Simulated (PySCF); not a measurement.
**Question.** What does the PBE0-D3(BJ)/def2-SVP structure of ZrCp2Cl2 (`[Cl][Zr+2]12345678([Cl])(<-[cH]9[cH]->1[cH]->2[cH-]->3[cH]->49)<-[cH]1[cH]->5[cH]->6[cH-]->7[cH]->81`) look like in three dimensions? (Singlet state.)

**Answer.** 
```
atom  x, y, z in Å
Zr1    0.6810   -0.0345   -0.0011
C2    -1.3368    0.2296    1.4704
C3    -0.4124    1.2163    1.8785
C4     0.7017    0.5562    2.4630
C5     0.4722   -0.8304    2.3965
C6    -0.7783   -1.0409    1.7587
H7    -2.3079    0.4124    1.0140
H8    -0.5303    2.2941    1.7714
H9     1.5947    1.0416    2.8518
H10    1.1573   -1.6087    2.7253
H11   -1.2381   -2.0081    1.5571
C12   -1.2051   -0.6098   -1.5344
C13   -0.0575   -1.1840   -2.1211
C14    0.8047   -0.1335   -2.5214
C15    0.1736    1.0927   -2.2101
C16   -1.0589    0.8059   -1.5832
H17   -2.0600   -1.1542   -1.1355
H18    0.1519   -2.2479   -2.2135
H19    1.7914   -0.2507   -2.9665
H20    0.5899    2.0838   -2.3780
H21   -1.7817    1.5412   -1.2319
Cl22   2.3128    1.7415   -0.0075
Cl23   2.1932   -1.9228   -0.0041
```

Orientation and origin are arbitrary. Atoms count from 1 in this order. The C–Zr distances run from 2.497 Å (Zr1–C16) to 2.535 Å (Zr1–C5), a spread of 0.038 Å. Zr1 (zirconium bonded to 10 C and 2 Cl) has angles from 32.2° to 168.3°.

Bonds between heavy atoms (Å): Zr1–C2 2.511, Zr1–C3 2.509, Zr1–C4 2.534, Zr1–C5 2.535, Zr1–C6 2.498, Zr1–C12 2.498, Zr1–C13 2.522, Zr1–C14 2.525, Zr1–C15 2.531, Zr1–C16 2.497, Zr1–Cl22 2.412, Zr1–Cl23 2.419, C2–C3 1.412, C2–C6 1.417, C3–C4 1.421, C4–C5 1.407, C5–C6 1.419, C12–C13 1.411, C12–C16 1.424, C13–C14 1.417, C14–C15 1.414, C15–C16 1.412.

Method: PBE0-D3(BJ)/def2-SVP geometry optimisation, gas phase, def2 core potentials past Kr (PySCF 2.14.0).

Point group: near Cs, missed by 0.40 Å at most; the miss may be what the optimiser left on a soft mode. Whether it is a minimum is left open (no frequencies). Torsions: Zr1–C2–C3–Zr1 0°, Zr1–C2–C6–Zr1 0°, Zr1–C3–C4–Zr1 0°, Zr1–C4–C5–Zr1 0°, Zr1–C5–C6–Zr1 0°.

Hardware: 2 threads, Arm Neoverse V1 (aarch64), no GPU, shared host with 32 logical CPUs at a one-minute load of 37. Cost: 12 min wall, 17 min CPU, 1.7 GiB resident at most. This is the geometry optimisation.
